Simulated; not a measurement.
The numbers below are computed, except where a source is named.
Problem. Ionisation of the fermium ion Fm+, [Rn] 5f12 7s1, to [Rn] 5f12 as the strength of local exchange is varied. Code: a radial shooting solver on a logarithmic mesh with Libxc functionals. Model: scalar-relativistic Kohn-Sham, Slater X-alpha exchange (alpha = 2/3 is LDA exchange), no correlation, spin-polarised, spherical densities, finite nucleus; open shells are filled with parallel spins first (spin-orbit coupling, left out, can overturn this in heavy ions); Fermi nuclear charge, rms radius 5.89 fm (estimated from 0.836 A^(1/3) + 0.57 fm).

| alpha | E(Fm+) (hartree) | exchange (hartree) | IE (eV) | -e of the level emptied (eV) | <r> of it (bohr) |
|---|---|---|---|---|---|
| 0.57 | -34588.6545 | -446.0798 | 11.717 | 8.868 (7s) | 3.586 |
| 0.667 | -34665.3898 | -523.2311 | 12.322 | 9.500 (7s) | 3.507 |
| 0.724 | -34710.5666 | -568.7338 | 12.686 | 9.883 (7s) | 3.462 |
| 0.73 | -34715.3257 | -573.5307 | 12.725 | 9.924 (7s) | 3.457 |
| 0.85 | -34810.6536 | -669.7547 | 13.513 | 10.760 (7s) | 3.366 |
| 1.015 | -34942.1819 | -802.9496 | 14.638 | 11.965 (7s) | 3.249 |
| x | -34672.5188 | -530.4076 | 12.379 | 9.560 (7s) | 3.499 |

Which alpha was used in the last row?

Solution. alpha = 0.676. NIST Atomic Spectra Database: 12.4 +/- 0.4 eV (semi-empirical). The Delta-SCF value meets it near alpha = 0.68. Open shells are spherical and high-spin; term and fine-structure splittings are not resolved. Spin-orbit splitting is averaged out at the scalar-relativistic level.

Run times: 14 timed runs behind this took 0.26 to 0.28 s of wall time each (median 0.27 s), on one thread (processor not recorded).
